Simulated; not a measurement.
Values are calculated unless marked as measured or tabulated.
Species: Cm2+. Configuration: [Rn] 5f8.

Code: a radial shooting solver on a logarithmic mesh with Libxc functionals. Model: Dirac Kohn-Sham, PBE, spin-unpolarised, spherical densities, finite nucleus; open shells fill j = l - 1/2 first; Fermi nuclear charge, rms radius 5.8153 fm.

Energy parts (hartree):
| part | energy |
|---|---|
| total | -31338.9090 |
| kinetic | 39259.0045 |
| electron-nucleus | -81657.6112 |
| Hartree | 11577.7942 |
| exchange-correlation | -518.0965 |

Orbitals (lengths in bohr, moments of r in powers of bohr; r(max) is where P^2 peaks; r(90%) holds 90 % of the orbital's charge):
1s1/2: occ. 2; eigenvalue (hartree) -4717.526; <r^2> 0.0002319; r(90%) 0.0238; r(max) 0.007512; small-component weight 1.41e-01
2s1/2: occ. 2; eigenvalue (hartree) -895.9754; <r^2> 0.003390; r(90%) 0.0840; r(max) 0.04546; small-component weight 3.34e-02
2p1/2: occ. 2; eigenvalue (hartree) -866.3722; <r^2> 0.002309; r(90%) 0.0724; r(max) 0.03201; small-component weight 3.37e-02
2p3/2: occ. 4; eigenvalue (hartree) -692.2135; <r^2> 0.003469; r(90%) 0.0868; r(max) 0.04148; small-component weight 2.79e-02
3s1/2: occ. 2; eigenvalue (hartree) -229.5751; <r^2> 0.02196; r(90%) 0.204; r(max) 0.1286; small-component weight 1.16e-02
3p1/2: occ. 2; eigenvalue (hartree) -215.8232; <r^2> 0.01961; r(90%) 0.196; r(max) 0.1186; small-component weight 1.15e-02
3p3/2: occ. 4; eigenvalue (hartree) -175.2481; <r^2> 0.02568; r(90%) 0.223; r(max) 0.1373; small-component weight 9.85e-03
3d3/2: occ. 4; eigenvalue (hartree) -153.3751; <r^2> 0.01916; r(90%) 0.199; r(max) 0.1052; small-component weight 9.74e-03
3d5/2: occ. 6; eigenvalue (hartree) -145.3456; <r^2> 0.02076; r(90%) 0.206; r(max) 0.1102; small-component weight 9.33e-03
4s1/2: occ. 2; eigenvalue (hartree) -60.25199; <r^2> 0.1009; r(90%) 0.428; r(max) 0.2856; small-component weight 4.26e-03
4p1/2: occ. 2; eigenvalue (hartree) -53.92080; <r^2> 0.09999; r(90%) 0.429; r(max) 0.2810; small-component weight 4.17e-03
4p3/2: occ. 4; eigenvalue (hartree) -43.11627; <r^2> 0.1265; r(90%) 0.482; r(max) 0.3167; small-component weight 3.52e-03
4d3/2: occ. 4; eigenvalue (hartree) -33.02761; <r^2> 0.1245; r(90%) 0.486; r(max) 0.3038; small-component weight 3.30e-03
4d5/2: occ. 6; eigenvalue (hartree) -31.06950; <r^2> 0.1327; r(90%) 0.502; r(max) 0.3138; small-component weight 3.15e-03
4f5/2: occ. 6; eigenvalue (hartree) -17.78577; <r^2> 0.1232; r(90%) 0.501; r(max) 0.2643; small-component weight 2.81e-03
4f7/2: occ. 8; eigenvalue (hartree) -17.25716; <r^2> 0.1271; r(90%) 0.509; r(max) 0.2686; small-component weight 2.75e-03
5s1/2: occ. 2; eigenvalue (hartree) -13.95209; <r^2> 0.4223; r(90%) 0.867; r(max) 0.5867; small-component weight 1.43e-03
5p1/2: occ. 2; eigenvalue (hartree) -11.40610; <r^2> 0.4539; r(90%) 0.904; r(max) 0.6008; small-component weight 1.33e-03
5p3/2: occ. 4; eigenvalue (hartree) -8.72168; <r^2> 0.5750; r(90%) 1.02; r(max) 0.6734; small-component weight 1.09e-03
5d3/2: occ. 4; eigenvalue (hartree) -4.98009; <r^2> 0.7123; r(90%) 1.15; r(max) 0.7197; small-component weight 8.88e-04
5d5/2: occ. 6; eigenvalue (hartree) -4.58067; <r^2> 0.7637; r(90%) 1.19; r(max) 0.7430; small-component weight 8.36e-04
6s1/2: occ. 2; eigenvalue (hartree) -2.41923; <r^2> 2.074; r(90%) 1.94; r(max) 1.243; small-component weight 3.41e-04
6p1/2: occ. 2; eigenvalue (hartree) -1.67893; <r^2> 2.606; r(90%) 2.20; r(max) 1.352; small-component weight 2.71e-04
6p3/2: occ. 4; eigenvalue (hartree) -1.26170; <r^2> 3.560; r(90%) 2.58; r(max) 1.561; small-component weight 1.97e-04
5f5/2: occ. 6; eigenvalue (hartree) -0.63037; <r^2> 1.969; r(90%) 2.05; r(max) 0.9192; small-component weight 3.98e-04
5f7/2: occ. 2; eigenvalue (hartree) -0.58242; <r^2> 2.130; r(90%) 2.14; r(max) 0.9387; small-component weight 3.76e-04

The highest occupied level is 5f7/2 at -15.848 eV. The electron density at the nucleus is 8.671e+06 e/bohr^3. Summed over all electrons, <r^2> = 55.53 bohr^2, which gives a Langevin (diamagnetic) susceptibility term of -44 x 10^-6 cm^3/mol. The density falls to 0.001 e/bohr^3 at r = 3.68 bohr.

Time and hardware: the calculation behind this took 0.26 s (wall time) on one thread (processor not recorded).
